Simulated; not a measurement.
All-electron atom: the holmium ion Ho3+ in [Xe] 4f10. All-electron calculation, non-relativistic Kohn-Sham, r2SCAN, spin-unpolarised, spherical densities, point nucleus; meta-GGA in the generalised Kohn-Sham scheme; relativity is left out, which matters for an element this heavy. Program: a radial shooting solver on a logarithmic mesh with Libxc functionals.

Normalised radial functions P(r) = r R(r), r in bohr:

r	4d	4f
0.001503	0.0000	0.0000
0.001722	0.0000	0.0000
0.001989	0.0000	0.0000
0.002279	0.0001	0.0000
0.002611	0.0001	0.0000
0.003015	0.0002	0.0000
0.003454	0.0002	0.0000
0.003989	0.0004	0.0000
0.00457	0.0005	0.0000
0.005236	0.0008	0.0000
0.006047	0.0012	0.0000
0.006928	0.0017	0.0000
0.007938	0.0025	0.0000
0.009167	0.0038	0.0000
0.0105	0.0056	0.0000
0.01213	0.0083	0.0001
0.0139	0.0120	0.0001
0.01592	0.0172	0.0002
0.01839	0.0251	0.0004
0.02106	0.0357	0.0006
0.02433	0.0512	0.0011
0.02787	0.0714	0.0017
0.03193	0.0984	0.0028
0.03688	0.1364	0.0046
0.04225	0.1830	0.0073
0.04841	0.2416	0.0114
0.0559	0.3178	0.0183
0.06405	0.4026	0.0280
0.07397	0.5035	0.0433
0.08474	0.6036	0.0644
0.09709	0.6992	0.0941
0.1121	0.7813	0.1377
0.1285	0.8232	0.1929
0.1472	0.8118	0.2643
0.17	0.7221	0.3588
0.1947	0.5510	0.4657
0.2249	0.2767	0.5944
0.2577	-0.0557	0.7250
0.2952	-0.4295	0.8559
0.3409	-0.8226	0.9831
0.3906	-1.1393	1.0809
0.4511	-1.3656	1.1477
0.5168	-1.4472	1.1672
0.5921	-1.3979	1.1416
0.6838	-1.2297	1.0708
0.7834	-1.0028	0.9717
0.8975	-0.7546	0.8523
1.036	-0.5108	0.7156
1.188	-0.3239	0.5867
1.371	-0.1814	0.4583
1.571	-0.0947	0.3493
1.8	-0.0442	0.2551
2.079	-0.0173	0.1735
2.382	-0.0061	0.1138
2.729	-0.0018	0.0699
3.151	-0.0004	0.0384
3.611	-0.0001	0.0199
4.17	0.0000	0.0088
4.777	0.0000	0.0036

4d: eigenvalue -197.24 eV, 1 radial node at r = 0.252 bohr, <r> = 0.596 bohr, 90 % of the charge inside 0.894 bohr. 4f: eigenvalue -39.539 eV, 0 radial nodes, <r> = 0.753 bohr, 90 % of the charge inside 1.27 bohr.

The calculation behind this took 0.11 s (wall time) on one thread (processor not recorded).
